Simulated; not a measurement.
Consider the ligand exchange at a B–C bond: `BCOCO` + `O[SiH](S)Cl` → `BO[SiH](S)Cl` + `COCO`.

Calculated with an electronic-structure code (gas phase, PBE0-D4/def2-TZVP geometries, no zero-point term in ΔE). CCSD(T)/CBS is the MP2 limit (def2-TZVPP, def2-QZVPP) plus CCSD(T) − MP2 in def2-TZVPP, frozen cores. This one scheme is used for every species. Functionals use def2-TZVPP. B3LYP here is the variant with VWN-RPA as its local correlation; programs differ in this. Each species was taken in one conformer, which may not be the lowest.

CCSD(T)/CBS gives -1.34 eV.

(1) Another level gave -1.37 eV. Which?
A. r2SCAN/def2-TZVPP
B. PBE-D4/def2-TZVPP
C. HF/def2-TZVPP
D. B3LYP-D4/def2-TZVPP

Largest T1 diagnostic among the species: 0.012.

Answers

(1) D. B3LYP-D4 -1.37, PBE-D4 -1.25, r2SCAN -1.29, HF/def2-TZVPP -1.45 eV.

In def2-TZVPP, CCSD(T) changes the Hartree–Fock value by +0.08 eV (the triples alone add +0.00 eV) and MP2 changes it by +0.08 eV.

CCSD(T)/CBS has its own doubt, a few kJ/mol and more with outer-core shells, so smaller differences from it don't rank the levels.

Wall-clock times of runs on species here (7 to 12 atoms): PBE-D4/def2-TZVPP single point (4 runs), 0.95 to 3.1 s each on 2 to 4 threads; PBE0-D4/def2-TZVP vibrational analysis, 1.8 min on 2 threads. They ran on various AMD EPYC and Arm Neoverse processors. The hosts were shared, and the program was a development build.
